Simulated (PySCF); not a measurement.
**InEt2(tBu): computed shieldings and shifts**

InEt2(tBu), C8H19In, point group C1.

Geometry:
| atom | x (Å) | y (Å) | z (Å) |
| --- | --- | --- | --- |
| In1 | 0.178 | 0.274 | -0.048 |
| C2 | 2.372 | 0.293 | -0.061 |
| C3 | 3.014 | 1.373 | 0.804 |
| H4 | 2.679 | 0.411 | -1.115 |
| H5 | 2.712 | -0.711 | 0.239 |
| H6 | 4.117 | 1.331 | 0.771 |
| H7 | 2.724 | 2.386 | 0.481 |
| H8 | 2.728 | 1.284 | 1.864 |
| C9 | -0.976 | 2.137 | 0.051 |
| C10 | -0.272 | 3.383 | -0.472 |
| H11 | -1.266 | 2.268 | 1.109 |
| H12 | -1.921 | 1.960 | -0.490 |
| H13 | -0.904 | 4.285 | -0.391 |
| H14 | 0.658 | 3.595 | 0.081 |
| H15 | 0.008 | 3.288 | -1.534 |
| C16 | -0.933 | -1.647 | -0.094 |
| C17 | 0.030 | -2.819 | -0.230 |
| C18 | -1.907 | -1.626 | -1.269 |
| C19 | -1.713 | -1.759 | 1.215 |
| H20 | -0.520 | -3.782 | -0.233 |
| H21 | 0.610 | -2.776 | -1.167 |
| H22 | 0.753 | -2.864 | 0.601 |
| H23 | -1.390 | -1.560 | -2.242 |
| H24 | -2.617 | -0.785 | -1.210 |
| H25 | -2.511 | -2.556 | -1.293 |
| H26 | -2.429 | -0.930 | 1.346 |
| H27 | -1.052 | -1.775 | 2.099 |
| H28 | -2.300 | -2.699 | 1.241 |

GIAO calculations in PySCF 2.14 on the PBE0-D3(BJ)/def2-SVP structure: isolated species, scalar relativity only through the core potential, equivalent atoms averaged; basis pcSseg-1 (def2-TZVP on In).

Problem. Give the isotropic shieldings (ppm) with KT2, PBE0.

Solution. 
| atoms | environment | KT2 | PBE0 |
| --- | --- | --- | --- |
| C16 | carbon bonded to 3 C, In | 141.7 | 151.4 |
| C17/C18/C19 | carbon bonded to C, 3 H | 151.0 | 152.8 |
| C2/C9 | carbon bonded to C, In, 2 H | 165.6 | 172.8 |
| C3/C10 | carbon bonded to C, 3 H | 167.4 | 170.1 |
| H6/H7/H8/H13/H14/H15 | hydrogen on a carbon bonded to C | 29.63 | 29.82 |
| H20/H21/H22/H23/H24/H25/H26/H27/H28 | hydrogen on a carbon bonded to C | 29.98 | 30.15 |
| H4/H5/H11/H12 | hydrogen on a carbon bonded to C, In | 30.03 | 30.41 |
| HOMO–LUMO gap (eV) | – | 3.18 | 5.03 |

Problem. And the chemical shifts, against references computed in the same way?

Solution. 
| atoms | nucleus, reference | KT2 | PBE0 |
| --- | --- | --- | --- |
| C16 | 13C, TMS | 41.5 | 33.0 |
| C17/C18/C19 | 13C, TMS | 32.3 | 31.6 |
| C2/C9 | 13C, TMS | 17.7 | 11.6 |
| C3/C10 | 13C, TMS | 15.8 | 14.3 |
| H6/H7/H8/H13/H14/H15 | 1H, TMS | 1.55 | 1.44 |
| H20/H21/H22/H23/H24/H25/H26/H27/H28 | 1H, TMS | 1.19 | 1.12 |
| H4/H5/H11/H12 | 1H, TMS | 1.14 | 0.85 |

Problem. Which part of the shielding of C16 depends on the functional?

Solution. Diamagnetic: KT2 248, PBE0 246 ppm; paramagnetic: KT2 -106, PBE0 -94 ppm. The diamagnetic part, set mainly by inner electrons, hardly moves; the paramagnetic part goes with low-lying magnetically allowed excitations and carries the spread.

In is described by an effective core potential, so it has no shielding of its own here; spin–orbit effects on the atoms bonded to it, which can be large, are absent, and the values of these neighbours are rough.

Wall times with 28 atoms in the input: PBE0/pcSseg-1 In:def2-TZVP NMR shielding, 74 s; KT2/pcSseg-1 In:def2-TZVP NMR shielding, 82 s. They ran on 2 threads of Intel Xeon Platinum 8259CL. The times give a sense of scale, and aren't a controlled comparison. The hosts were shared, so the times are rough.
